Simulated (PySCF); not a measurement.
C3H2Cl2F2, SMILES FC(F)C=C(Cl)Cl. Heavy atoms are numbered as in [F:1][CH:2]([F:3])[CH:4]=[C:5]([Cl:6])[Cl:7]. Hydrogens are named by the atom that carries them.

The structure is a stationary point at B3LYP-D3(BJ)/def2-SVP. Other conformers were not sampled.

These are PySCF with PBE/def2-TZVP values and carry that method's errors.

ESP charges are fitted to the potential on shells at 1.4 to 2.0 van der Waals radii. Atomic charges (e), one atom of each kind:

```json
[
 {"atom": "F1", "meta-Löwdin": "-0.27", "Löwdin": "[?]", "Mulliken": "-0.16", "ESP fit": "-0.21", "IAO": "-0.29"},
 {"atom": "C2 (CH)", "meta-Löwdin": "0.43", "Löwdin": "-0.50", "Mulliken": "0.23", "ESP fit": "0.38", "IAO": "0.42"},
 {"atom": "C4 (CH)", "meta-Löwdin": "-0.18", "Löwdin": "-0.20", "Mulliken": "-0.17", "ESP fit": "-0.11", "IAO": "-0.21"},
 {"atom": "C5", "meta-Löwdin": "0.00", "Löwdin": "-0.77", "Mulliken": "0.11", "ESP fit": "-0.15", "IAO": "-0.04"},
 {"atom": "Cl6", "meta-Löwdin": "0.00", "Löwdin": "[?]", "Mulliken": "-0.04", "ESP fit": "0.04", "IAO": "0.03"},
 {"atom": "H on C2", "meta-Löwdin": "0.12", "Löwdin": "0.12", "Mulliken": "0.07", "ESP fit": "0.06", "IAO": "0.15"},
 {"atom": "H on C4", "meta-Löwdin": "0.16", "Löwdin": "[?]", "Mulliken": "0.14", "ESP fit": "0.16", "IAO": "0.19"}
]
```

Complete the blanks. (Estimate from the structure and the level; the computed values follow.)


- F1, Löwdin: 0.17
- Cl6, Löwdin: 0.42
- H on C4, Löwdin: 0.16

Give the Mayer and Wiberg (Löwdin basis) orders of the bonds. (An estimate is asked for; the answer gives what the named calculation found.)


```json
[
 {"bond": "F1–C2", "Mayer": "1.11", "Wiberg": "1.73"},
 {"bond": "C2–F3", "Mayer": "1.11", "Wiberg": "1.73"},
 {"bond": "C2–C4", "Mayer": "1.00", "Wiberg": "1.21"},
 {"bond": "C4–C5", "Mayer": "1.76", "Wiberg": "2.01"},
 {"bond": "C5–Cl6", "Mayer": "1.17", "Wiberg": "1.72"},
 {"bond": "C5–Cl7", "Mayer": "1.14", "Wiberg": "1.75"}
]
```
